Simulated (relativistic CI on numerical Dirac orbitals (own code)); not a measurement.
**Electric-dipole lines of Fm⁷⁰⁺**

Method of calculation: Dirac-Coulomb-Breit CI, orbitals from a KLI potential per configuration, model QED, unscaled Slater integrals (own radial code, finite nucleus).

CI space (outside the closed core [Ar]): 3d10 4s2, 3d10 4s 4p, 3d10 4p2, 3d10 4s 4d, 3d10 4s 4f, 3d10 4d2, 3d10 4p 4d, 3d10 4f2, 3d10 4p 4f, 3d10 4d 4f, 3d10 4s 5s, 3d10 4s 5p, 3d10 4s 5d, 3d10 4s 5f, 3d10 4s 5g, 3d10 4s 6s, 3d10 4s 6p, 3d10 4s 6d, 3d9 4s2 4p, 3d10 4s 6f, 3d10 4s 7s, 3d9 4s2 4d, 3d9 4s2 4f, 3d9 4s2 5s, 3d9 4s2 5p, 3d9 4s2 5d. Double excitations out of closed p, d and f shells are left out; levels of such configurations are missing from the list, as are those of other unlisted configurations, and high levels can miss mixing partners. These lack a partner that the ground configuration has and come out too high: 3d9 4s2 4p, 3d9 4s2 4d, 3d9 4s2 4f, 3d9 4s2 5s, 3d9 4s2 5p.

```csv
λ vac (Å),Lower,Upper,A (s⁻¹),gf,Branching (%)
2.6066,3d10 4s2 1S_0 [1],3d9 4s2 4f 1P°_1 [166],1.54e+15,4.70e+00,99.6
2.7467,3d10 4s2 1S_0 [1],3d9 4s2 4f 1P°_1 [160],1.13e+15,3.84e+00,99.6
5.8090,3d10 4s 4p 3P°_2 [5],3d10 4s 5d 3D_3 [93],3.45e+13,1.22e+00,89.7
6.2131,3d10 4s 4d 3D_1 [9],3d10 4s 5f 3F°_2 [95],5.77e+13,1.67e+00,82.9
6.2375,3d10 4s 4d 3D_2 [10],3d10 4s 5f 3F°_3 [96],6.07e+13,2.48e+00,87.3
6.4804,3d10 4s 4d 3D_3 [11],3d10 4s 5f 3F°_4 [97],6.97e+13,3.95e+00,99.3
6.5218,3d10 4s 4d 1D_2 [12],3d10 4s 5f 1F°_3 [98],6.52e+13,2.91e+00,93.4
7.2070,3d10 4s 4f 3F°_2 [17],3d10 4s 5g 3G_3 [99],1.15e+14,6.27e+00,91.5
7.2094,3d10 4s 4f 3F°_3 [18],3d10 4s 5g 3G_4 [100],1.18e+14,8.27e+00,93.3
7.3022,3d10 4s 4f 3F°_4 [19],3d10 4s 5g 3G_5 [101],1.24e+14,1.09e+01,99.7
7.3200,3d10 4s 4f 1F°_3 [20],3d10 4s 5g 1G_4 [102],1.17e+14,8.49e+00,94.4
7.5656,3d10 4s 4p 3P°_2 [5],3d10 4s 5s 3S_1 [63],3.92e+13,1.01e+00,63.9
16.219,3d10 4p 4d 3F°_2 [13],3d10 4d2 3F_2 [35],9.34e+12,1.84e+00,50.0
16.295,3d10 4s 4p 3P°_0 [2],3d10 4s 4d 3D_1 [9],6.39e+12,7.63e-01,66.4
16.384,3d10 4p2 3P_1 [7],3d10 4p 4d 3P°_1 [29],7.74e+12,9.34e-01,46.4
16.387,3d10 4s 4p 3P°_1 [3],3d10 4s 4d 3D_2 [10],1.23e+13,2.48e+00,99.6
16.398,3d10 4p2 1D_2 [8],3d10 4p 4d 3F°_3 [30],6.22e+12,1.76e+00,37.4
16.418,3d10 4p2 3P_0 [4],3d10 4p 4d 3D°_1 [14],1.25e+13,1.52e+00,98.3
16.536,3d10 4p2 3P_1 [7],3d10 4p 4d 3D°_2 [27],4.64e+12,9.52e-01,27.7
16.571,3d10 4p 4f 3G_4 [26],3d10 4d 4f 3H°_5 [58],8.12e+12,3.68e+00,95.0
16.577,3d10 4p2 1D_2 [8],3d10 4p 4d 3D°_2 [27],6.19e+12,1.28e+00,37.0
16.721,3d10 4p 4d 3F°_3 [16],3d10 4d2 1G_4 [38],6.12e+12,2.31e+00,72.1
16.732,3d10 4p 4f 3G_3 [23],3d10 4d 4f 3H°_4 [52],8.83e+12,3.34e+00,98.8
16.836,3d10 4p 4d 3D°_1 [14],3d10 4d2 3F_2 [35],9.18e+12,1.95e+00,49.2
17.853,3d10 4s 4d 3D_3 [11],3d10 4p 4d 3D°_3 [33],4.07e+12,1.36e+00,43.4
17.883,3d10 4s 4p 3P°_2 [5],3d10 4p2 3P_2 [21],7.36e+12,1.77e+00,49.5
17.964,3d10 4s 4p 3P°_0 [2],3d10 4p2 3P_1 [7],4.98e+12,7.22e-01,65.3
18.081,3d10 4s2 1S_0 [1],3d10 4s 4p 1P°_1 [6],1.00e+13,1.47e+00,100.0
18.157,3d10 4s 4f 1F°_3 [20],3d10 4p 4f 1D_2 [48],7.21e+12,1.78e+00,89.5
18.250,3d10 4s 4p 3P°_1 [3],3d10 4p2 1D_2 [8],4.31e+12,1.08e+00,97.6
18.263,3d10 4s 4d 3D_2 [10],3d10 4p 4d 3F°_3 [30],1.02e+13,3.58e+00,61.3
18.317,3d10 4s 4f 3F°_4 [19],3d10 4p 4f 3G_5 [45],6.62e+12,3.66e+00,91.6
18.491,3d10 4s 4f 1F°_3 [20],3d10 4p 4f 3D_3 [46],5.23e+12,1.88e+00,65.6
18.555,3d10 4s 4d 3D_3 [11],3d10 4p 4d 3F°_4 [31],7.23e+12,3.36e+00,99.9
18.572,3d10 4s 4p 1P°_1 [6],3d10 4p2 3P_2 [21],7.51e+12,1.94e+00,50.5
18.654,3d10 4s 4d 1D_2 [12],3d10 4p 4d 3P°_2 [32],5.69e+12,1.48e+00,69.0
34.146,3d10 4p 4d 3F°_3 [30],3d10 4p 4f 3G_4 [44],1.90e+12,2.98e+00,21.1
34.978,3d10 4p2 3P_2 [21],3d10 4p 4d 3D°_3 [33],2.18e+12,2.80e+00,23.2
35.093,3d10 4s 4p 3P°_2 [5],3d10 4s 4d 3D_3 [11],1.25e+12,1.62e+00,100.0
35.793,3d10 4p2 3P_1 [7],3d10 4p 4d 3P°_2 [15],1.07e+12,1.03e+00,79.8
35.875,3d10 4p2 1D_2 [8],3d10 4p 4d 3F°_3 [16],9.66e+11,1.30e+00,90.4
36.390,3d10 4s 4p 1P°_1 [6],3d10 4s 4d 1D_2 [12],1.08e+12,1.07e+00,65.2
36.722,3d10 4p 4f 3G_4 [44],3d10 4d 4f 1H°_5 [64],1.78e+12,3.95e+00,71.6
37.001,3d10 4p 4d 3D°_3 [33],3d10 4d2 3F_4 [49],2.19e+12,4.04e+00,69.7
42.418,3d10 4d2 3F_4 [49],3d10 4d 4f 3G°_5 [72],1.29e+12,3.82e+00,62.5
```

Terms are leading LS components. Brackets give the number of a level in order of energy, since labels repeat. The list gives strong lines, with weight on those to low levels, without lines whose two gauges differ by over a factor of 2.5, among the lowest 172 of 202 levels, so that lines to higher ones, which can be the strongest, are missing. Levels whose partners in the same complex of configurations lie outside the list can be far off, and so can their lines. Rates are taken at the computed energies, electric ones in the length gauge.

At this charge energies of transitions that change n are usually good to better than 1 %, and those within a shell (Δn = 0) to a few per cent.

Task: From the table, what is the radiative lifetime of 3d10 4d2 3F_2?

Result: The listed rates from this level add up to about 1.85e+13 s⁻¹, 99 % of its decay; with all channels τ = 5.35e-14 s.

LS names give the leading component of a level, which can be under half, so a name can repeat, a term be missing and a line seem to break the LS rules.

Run time: the calculation behind this needed 2.5 s on one thread of Intel Xeon Platinum 8223CL (Skylake/Cascade Lake). The host was shared with other jobs, which can slow a run.
